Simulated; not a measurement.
Reaction (formal exchange of groups at a C–C bond): `CC1(C)CCCCC1` + `CC1C=N1` → `CC1=NC1C` + `CC1CCCCC1`

Computed with an electronic-structure code on PBE0-D4/def2-TZVP structures; ΔE is electronic, products minus reactants. CBS: MP2 limit from def2 TZ/QZ plus the TZ coupled-cluster correction, frozen cores. Functionals use def2-TZVPP. B3LYP here is the variant with VWN-RPA as its local correlation; programs differ in this.

| level | ΔE (kJ/mol) | difference from CCSD(T)/CBS |
| --- | --- | --- |
| PBE-D4 | -38.6 | -10.9 |
| r2SCAN-D4 | -37.3 | -9.6 |
| ωB97M-V | -30.8 | -3.1 |
| B2PLYP | -39.4 | -11.7 |
| PBE0 | -43.7 | -16.0 |
| B3LYP | -47.8 | -20.1 |
| HF/def2-TZVPP | -49.5 | -21.8 |
| MP2/def2-QZVPP | -26.7 | 1.0 |
| HF/CBS(def2) | -49.7 | -22.0 |
| CCSD/CBS(def2) | -30.5 | -2.8 |
| CCSD(T)/CBS | -27.7 | 0 |

Largest T1 diagnostic among the species: 0.011.

In def2-TZVPP, CCSD(T) changes the Hartree–Fock value by +22.2 kJ/mol (the triples alone add +2.8 kJ/mol) and MP2 changes it by +23.1 kJ/mol. The D4 term adds +10.0 kJ/mol with B3LYP and +5.7 kJ/mol with PBE0; it sums over pairs of atoms, weighted by their polarisabilities, and B3LYP, whose exchange is more repulsive, gets the larger term.

CCSD(T)/CBS has its own doubt, a few kJ/mol and more with outer-core shells, so smaller differences from it don't rank the levels.

Wall times of runs on species here (9 to 24 atoms): PBE0-D4/def2-TZVPP single point (4 runs), 2 to 20 s each on 2 to 5 threads, plus one NVIDIA H100 GPU for 2 of the runs; PBE0-D4/def2-TZVP vibrational analysis, 97 s on 2 threads. They ran on various AMD EPYC and Arm Neoverse processors. The hosts and some GPUs were shared, and the program was a development build.
